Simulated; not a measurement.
Calculated with an electronic-structure code (gas phase, PBE0-D4/def2-TZVP geometries, no zero-point term in ΔE). CBS: MP2 limit from def2 TZ/QZ plus the TZ coupled-cluster correction, frozen cores. DFT in def2-TZVPP. For Br outer-core shells are correlated without core-valence functions, which leaves a few kJ/mol of doubt a bond. Scalar relativity is left out up to krypton. One conformer a species, not always the lowest.

Consider the redistribution: `C[SiH2]BBr` + `BN[SiH2]Cl` → `BBBr` + `C[SiH2]N[SiH2]Cl`.

`C[SiH2]BBr`:

Z-matrix (Å, degrees):
```
C
Si 1 1.871
H 1 1.092 2 110.7
H 1 1.092 2 111.0 3 -120.3
H 1 1.092 2 110.7 3 119.4
B 2 2.012 1 114.0 3 -59.7
H 2 1.494 1 110.7 3 179.3
H 2 1.494 1 110.6 3 61.4
Br 6 1.904 2 120.7 1 -0.2
H 6 1.193 2 124.5 1 179.9
```

`BN[SiH2]Cl`:

Cartesian coordinates in Å:
```
B -1.425 -0.560 0.395
N -0.250 0.178 0.597
Si 1.123 0.195 -0.455
Cl 1.238 1.966 -1.491
H -1.509 -1.255 -0.576
H -2.314 -0.487 1.193
H -0.208 0.766 1.419
H 2.369 0.103 0.339
H 0.974 -0.908 -1.422
```

`BBBr`:

```xyz
6

B    -0.685    0.281    0.479
B     0.737   -0.021   -0.291
Br    0.632   -1.539   -1.461
H    -0.952   -0.238    1.525
H    -1.523    0.984   -0.009
H     1.791    0.532   -0.243
```

`C[SiH2]N[SiH2]Cl`:

Cartesian coordinates in Å:
```
C 1.772 0.919 -0.584
Si 0.761 -0.646 -0.553
N -0.948 -0.354 -0.413
Si -1.875 -0.346 1.018
Cl -1.684 1.410 2.099
H 2.838 0.689 -0.659
H 1.607 1.500 0.326
H 1.504 1.544 -1.440
H 1.010 -1.422 -1.799
H 1.123 -1.471 0.630
H -1.394 0.062 -1.219
H -3.311 -0.463 0.682
H -1.403 -1.423 1.912
```

| level | ΔE (kJ/mol) |
| --- | --- |
| PBE-D4 | 71.5 |
| r2SCAN-D4 | 62.9 |
| PBE0-D4 | 67.4 |
| MP2/def2-TZVPP | 64.9 |
| SCS-MP2/def2-TZVPP | 63.2 |
| SCS-MP2/def2-QZVPP | 61.2 |
| MP2/CBS(def2) | 62.0 |
| CCSD/CBS(def2) | 61.4 |

**Question.** What does CCSD(T)/CBS give? (Best estimate.)

**Answer.** Computed: +64.4 kJ/mol. The listed levels differ from it by 7.1, -1.5, 3.0, 0.5, -1.2, -3.2, -2.4, -3.0 kJ/mol.

Largest T1 diagnostic among the species: 0.011.

From PBE to PBE0 (25 % exact exchange), in def2-TZVPP and without D4, ΔE moves by −4.2 kJ/mol. In def2-TZVPP, CCSD(T) changes the Hartree–Fock value by +14.9 kJ/mol (the triples alone add +3.0 kJ/mol) and MP2 changes it by +12.6 kJ/mol.

CCSD(T)/CBS has its own doubt, a few kJ/mol and more with outer-core shells, so smaller differences from it don't rank the levels.

Wall-clock times of runs on species here (6 to 13 atoms): PBE-D4/def2-TZVPP single point (4 runs), 1.6 to 3.6 s each; PBE0-D4/def2-TZVPP single point (4 runs), 1.8 to 5 s each; r2SCAN-D4/def2-TZVPP single point (4 runs), 2.7 to 7 s each; PBE0-D4/def2-TZVP relaxation (4 runs), 15 to 57 s each; CCSD(T)/def2-TZVPP single point (4 runs), 24 s to 5.3 min each; PBE0-D4/def2-TZVP vibrational analysis (3 runs), 55 s to 4.1 min each. They ran on 2 to 4 threads of Arm Neoverse V1 or Intel Xeon at 2.6 GHz (where recorded). Some hosts were shared, so the times are rough. The program was a development build.
